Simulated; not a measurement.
All-electron atom: the dubnium ion Db12+ in [Hg] 5f10 6p3 (not the ground configuration). Calculated with a radial shooting solver on a logarithmic mesh with Libxc functionals: scalar-relativistic Kohn-Sham, PBE, spin-polarised, spherical densities, finite nucleus; open shells are filled with parallel spins first (spin-orbit coupling, left out, can overturn this in heavy ions); Fermi nuclear charge, rms radius 5.96 fm (estimated from 0.836 A^(1/3) + 0.57 fm).

Unscreened Slater integrals over Kohn-Sham orbitals (cm^-1). They are taken over the spin-up orbitals.

integral,value
"F0(6p,6p)",164650
"F2(6p,6p)",91222
"F0(6p,5f)",188840
"F2(6p,5f)",81279
"G2(6p,5f)",40136
"G4(6p,5f)",32553
"F0(6p,6s)",176030
"G1(6p,6s)",109450
"F0(6p,5d)",196400
"F2(6p,5d)",72050
"G1(6p,5d)",20507
"G3(6p,5d)",20471
"F0(5f,5f)",247370
"F2(5f,5f)",127560
"F4(5f,5f)",85430
"F6(5f,5f)",63606
"F0(5f,6s)",211160
"G3(5f,6s)",56926
"F0(5f,5d)",268660
"F2(5f,5d)",136770
"F4(5f,5d)",91471
"G1(5f,5d)",169110
"G3(5f,5d)",106480
"G5(5f,5d)",76821
"F0(6s,6s)",191980
"F0(6s,5d)",222140
"G2(6s,5d)",40137
"F0(5d,5d)",297410
"F2(5d,5d)",157480
"F4(5d,5d)",108000

Derived for the open shells (J is the average intra-shell exchange parameter used in DFT+U). 5f: F4/F2 = 0.670, F6/F2 = 0.499, J = (286 F2 + 195 F4 + 250 F6)/6435 = 10730 cm^-1. 6p: J = F2/5 = 18240 cm^-1.

The calculation behind this took 0.25 s of wall time on one thread (processor not recorded).
